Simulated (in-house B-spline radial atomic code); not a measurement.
Ionisation energies with and without relativity, with size and susceptibility from the Dirac run. Dirac energy differences include first-order Breit, QED and recoil terms. NIST's values go from ground level to ground level; the uncertainty of those that are theory runs from under 0.1 % in few-electron ions to several per cent in heavy many-electron ones. Computed with an all-electron radial atomic-structure program (B-spline basis): non-relativistic Hartree-Fock and Dirac-Hartree-Fock, averages of the configuration (point nuclei without relativity, finite nuclei with it).

```json
{"ion": "Cr+", "configuration": "[Ar] 3d5", "configuration after": "[Ar] 3d4", "ionisation non-relativistic (eV)": "13.580", "ionisation Dirac Breit and QED (eV)": "13.471", "tabulated value (eV)": "16.48631", "tabulated kind": "measured", "radius at density 0.001 (bohr)": "3.498", "diamagnetic susceptibility (10⁻⁶ cm³/mol)": "-17.14"}
{"ion": "Ni+", "configuration": "[Ar] 3d9", "configuration after": "[Ar] 3d8", "ionisation non-relativistic (eV)": "?", "ionisation Dirac Breit and QED (eV)": "?", "tabulated value (eV)": "?", "tabulated kind": "measured", "radius at density 0.001 (bohr)": "?", "diamagnetic susceptibility (10⁻⁶ cm³/mol)": "?"}
{"ion": "Zn+", "configuration": "[Ar] 3d10 4s1", "configuration after": "[Ar] 3d10", "ionisation non-relativistic (eV)": "?", "ionisation Dirac Breit and QED (eV)": "?", "tabulated value (eV)": "?", "tabulated kind": "measured", "radius at density 0.001 (bohr)": "?", "diamagnetic susceptibility (10⁻⁶ cm³/mol)": "?"}
{"ion": "Br+", "configuration": "[Ar] 3d10 4s2 4p4", "configuration after": "[Ar] 3d10 4s2 4p3", "ionisation non-relativistic (eV)": "21.797", "ionisation Dirac Breit and QED (eV)": "21.797", "tabulated value (eV)": "21.591", "tabulated kind": "measured", "radius at density 0.001 (bohr)": "3.828", "diamagnetic susceptibility (10⁻⁶ cm³/mol)": "-25.048"}
{"ion": "Cd+", "configuration": "[Kr] 4d10 5s1", "configuration after": "[Kr] 4d10", "ionisation non-relativistic (eV)": "14.824", "ionisation Dirac Breit and QED (eV)": "15.543", "tabulated value (eV)": "16.90831", "tabulated kind": "measured", "radius at density 0.001 (bohr)": "3.902", "diamagnetic susceptibility (10⁻⁶ cm³/mol)": "-30.473"}
{"ion": "Os+", "configuration": "[Xe] 4f14 5d6 6s1", "configuration after": "[Xe] 4f14 5d6", "ionisation non-relativistic (eV)": "13.285", "ionisation Dirac Breit and QED (eV)": "15.163", "tabulated value (eV)": "17", "tabulated kind": "semi-empirical", "radius at density 0.001 (bohr)": "4.186", "diamagnetic susceptibility (10⁻⁶ cm³/mol)": "-42.023"}
{"ion": "Hg+", "configuration": "[Xe] 4f14 5d10 6s1", "configuration after": "[Xe] 4f14 5d10", "ionisation non-relativistic (eV)": "?", "ionisation Dirac Breit and QED (eV)": "?", "tabulated value (eV)": "?", "tabulated kind": "measured", "radius at density 0.001 (bohr)": "?", "diamagnetic susceptibility (10⁻⁶ cm³/mol)": "?"}
{"ion": "Po+", "configuration": "[Xe] 4f14 5d10 6s2 6p3", "configuration after": "[Xe] 4f14 5d10 6s2 6p2", "ionisation non-relativistic (eV)": "16.173", "ionisation Dirac Breit and QED (eV)": "16.448", "tabulated value (eV)": "19.3", "tabulated kind": "semi-empirical", "radius at density 0.001 (bohr)": "4.381", "diamagnetic susceptibility (10⁻⁶ cm³/mol)": "-49.927"}
{"ion": "Es+", "configuration": "[Rn] 5f11 7s1", "configuration after": "[Rn] 5f11", "ionisation non-relativistic (eV)": "9.609", "ionisation Dirac Breit and QED (eV)": "11.383", "tabulated value (eV)": "12.2", "tabulated kind": "semi-empirical", "radius at density 0.001 (bohr)": "4.45", "diamagnetic susceptibility (10⁻⁶ cm³/mol)": "-54.707"}
{"ion": "Fm+", "configuration": "[Rn] 5f12 7s1", "configuration after": "[Rn] 5f12", "ionisation non-relativistic (eV)": "9.681", "ionisation Dirac Breit and QED (eV)": "11.531", "tabulated value (eV)": "12.4", "tabulated kind": "semi-empirical", "radius at density 0.001 (bohr)": "4.42", "diamagnetic susceptibility (10⁻⁶ cm³/mol)": "-53.799"}
{"ion": "Db+", "configuration": "[Rn] 5f14 6d2 7s2", "configuration after": "[Rn] 5f14 6d2 7s1", "ionisation non-relativistic (eV)": "11.854", "ionisation Dirac Breit and QED (eV)": "14.964", "tabulated value (eV)": "14", "tabulated kind": "tabulated theory", "radius at density 0.001 (bohr)": "4.579", "diamagnetic susceptibility (10⁻⁶ cm³/mol)": "-57.892"}
```

Question: Fill in the row of Ni+.

Answer: ionisation non-relativistic (eV): 16.784; ionisation Dirac Breit and QED (eV): 16.612; tabulated value (eV): 18.16884; radius at density 0.001 (bohr): 3.226; diamagnetic susceptibility (10⁻⁶ cm³/mol): -15.169.

Question: Fill in the row of Zn+.

Answer: ionisation non-relativistic (eV): 16.556; ionisation Dirac Breit and QED (eV): 16.835; tabulated value (eV): 17.96439; radius at density 0.001 (bohr): 3.671; diamagnetic susceptibility (10⁻⁶ cm³/mol): -17.718.

Question: Fill in the row of Hg+.

Answer: ionisation non-relativistic (eV): 14.446; ionisation Dirac Breit and QED (eV): 17.093; tabulated value (eV): 18.75688; radius at density 0.001 (bohr): 3.91; diamagnetic susceptibility (10⁻⁶ cm³/mol): -39.802.

Timing: 44 timed runs behind this needed 0.05 to 3.4 s of wall time each (median 0.67 s), on one thread (processor not recorded).
